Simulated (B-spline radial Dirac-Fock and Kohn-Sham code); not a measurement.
The K (1s) hole of einsteinium ions: width and yield against charge

The computed values come from an atomic code on a B-spline grid: a relativistic independent-particle model: LDA orbitals of the hole state, radiative multipoles to third order, Auger rates from the Coulomb interaction with a continuum orbital, Dirac-Fock energies. Tabulated ground configurations, configuration averages; single configurations, so decays that open only by mixing (as 1s 2s² with 1s 2p² in Be-like ions) are missing and such tiny yields are far too low.

```
 ion  configuration  radiative (eV)  non-radiative (eV)  yield
  Es  [Rn] 5f11 7s2             122                2.36  0.981
 Es⁺  [Rn] 5f11 7s1             122                2.36  0.981
Es²⁺      [Rn] 5f11             122                2.36  0.981
Es³⁺      [Rn] 5f10             122                2.36  0.981
Es⁴⁺       [Rn] 5f9             122                2.36  0.981
Es⁵⁺       [Rn] 5f8             122                2.36  0.981
Es⁶⁺       [Rn] 5f7             122                2.37  0.981
Es⁷⁺       [Rn] 5f6             122                2.37  0.981
```
